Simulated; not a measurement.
`C#CB(C)CCl` + `CO[SiH](C)N` → `CB(N)CCl` + `C#C[SiH](C)OC`  (redistribution)

Program: an electronic-structure code. Geometries: PBE0-D4/def2-TZVP. ΔE: electronic, gas phase. CBS: MP2 limit from def2 TZ/QZ plus the TZ coupled-cluster correction, frozen cores. This one scheme is used for every species. DFT in def2-TZVPP. B3LYP here is the variant with VWN-RPA as its local correlation; programs differ in this. Each species was taken in one conformer, which may not be the lowest.

(1) Is it downhill or uphill in electronic energy at CCSD(T)/CBS, and by how much? (An estimate is asked.)

(2) What do these levels give: r2SCAN-D4, B3LYP-D4, PBE, r2SCAN, MP2/def2-QZVPP, CCSD/CBS(def2)? (Estimate.)

Largest T1 diagnostic among the species: 0.012.

Answers

(1) The calculation gave: Downhill: ΔE = -62.1 kJ/mol.

(2) The program gave: r2SCAN-D4 -58.6, B3LYP-D4 -60.4, PBE -61.9, r2SCAN -58.9, MP2/def2-QZVPP -60.8, CCSD/CBS(def2) -62.3 kJ/mol.

Wall time of a run on species here: CCSD(T)/def2-QZVPP single point, 5.1 min. It ran on one NVIDIA H100 GPU, with 3 threads (processor not recorded). Shared GPU; development build.
